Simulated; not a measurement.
The numbers below are computed, except where a source is named.
The mean radii <r> (bohr) of the occupied orbitals of an atom or ion are listed with their occupations. Code: a radial shooting solver on a logarithmic mesh with Libxc functionals. Model: Dirac Kohn-Sham, PBE, spin-unpolarised, spherical densities, finite nucleus; Fermi nuclear charge, rms radius of each element as measured or else 0.836 A^(1/3) + 0.57 fm.

| orbital | occ. | <r> |
|---|---|---|
| 1s1/2 | 2 | 0.01505 |
| 2s1/2 | 2 | 0.06253 |
| 2p1/2 | 2 | 0.05103 |
| 2p3/2 | 4 | 0.06045 |
| 3s1/2 | 2 | 0.1626 |
| 3p1/2 | 2 | 0.1532 |
| 3p3/2 | 4 | 0.1703 |
| 3d3/2 | 4 | 0.1475 |
| 3d5/2 | 6 | 0.1526 |
| 4s1/2 | 2 | 0.3565 |
| 4p1/2 | 2 | 0.3563 |
| 4p3/2 | 4 | 0.3915 |
| 4d3/2 | 4 | 0.3924 |
| 4d5/2 | 6 | 0.4033 |
| 4f5/2 | 6 | 0.4044 |
| 4f7/2 | 8 | 0.4102 |
| 5s1/2 | 2 | 0.7697 |
| 5p1/2 | 2 | 0.8112 |
| 5p3/2 | 4 | 0.8949 |
| 5d3/2 | 4 | 1.054 |
| 5d5/2 | 6 | 1.088 |
| 6s1/2 | 1 | 1.829 |
| 6p1/2 | 2 | 2.127 |
| 6p3/2 | 4 | 2.403 |

Name the element and its charge. Open shells, if any, fill j = l - 1/2 first.

Answer. Z = 86, radon, charge +1: Rn+ in [Xe] 4f14 5d10 6s1 6p6. The 1s radius gives Z: for a bare nucleus <r> = (2 gamma + 1)/(2Z) with gamma = sqrt(1 - (Z/c)^2), 0.01487 bohr for Z = 86, and screening makes it slightly larger (0.01505 here). The occupations add up to 85, and the charge is Z minus that.

The run behind this took 0.18 s of wall time on one thread (processor not recorded).
